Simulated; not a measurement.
Species: Ac42+. Configuration: [Kr] 4d10 4f1.

Method: scalar-relativistic Kohn-Sham, SCAN, spin-polarised, spherical densities, finite nucleus; open shells are filled with parallel spins first (spin-orbit coupling, left out, can overturn this in heavy ions); meta-GGA in the generalised Kohn-Sham scheme; Fermi nuclear charge, rms radius 5.6697 fm; computed with a radial shooting solver on a logarithmic mesh with Libxc functionals.

Energy parts (Ry):
part                        energy
total                  -49230.9606
kinetic                 57426.7068
electron-nucleus      -117522.5588
Hartree                 11608.5294
exchange-correlation     -743.6380

Orbitals (lengths in bohr, moments of r in powers of bohr):
| orbital | occ. | eigenvalue (Ry) | <1/r> |
|---|---|---|---|
| 1s up | 1 | -8005.279 | 115.7 |
| 1s down | 1 | -8005.280 | 115.7 |
| 2s up | 1 | -1588.971 | 27.27 |
| 2s down | 1 | -1588.961 | 27.27 |
| 2p up | 3 | -1355.946 | 23.16 |
| 2p down | 3 | -1355.938 | 23.16 |
| 3s up | 1 | -495.9910 | 10.15 |
| 3s down | 1 | -495.8321 | 10.15 |
| 3p up | 3 | -430.1640 | 8.982 |
| 3p down | 3 | -429.9906 | 8.985 |
| 3d up | 5 | -370.5590 | 8.346 |
| 3d down | 5 | -370.4198 | 8.349 |
| 4s up | 1 | -210.2050 | 4.693 |
| 4s down | 1 | -209.9797 | 4.689 |
| 4p up | 3 | -186.8356 | 4.244 |
| 4p down | 3 | -186.6271 | 4.241 |
| 4d up | 5 | -163.2993 | 3.933 |
| 4d down | 5 | -163.0806 | 3.929 |
| 4f up | 1 | -140.6416 | 3.677 |

The highest occupied level is 4f up at -1913.5 eV. The spin density at the nucleus is -20.17 e/bohr^3 (1s -0.01, 2s -6.43, 3s -58.22, 4s 44.49).

Empty levels of this run are not shown, since the potential may be unsettled where no density lies.

Time and hardware: the calculation behind this took 0.24 s on one thread (processor not recorded).
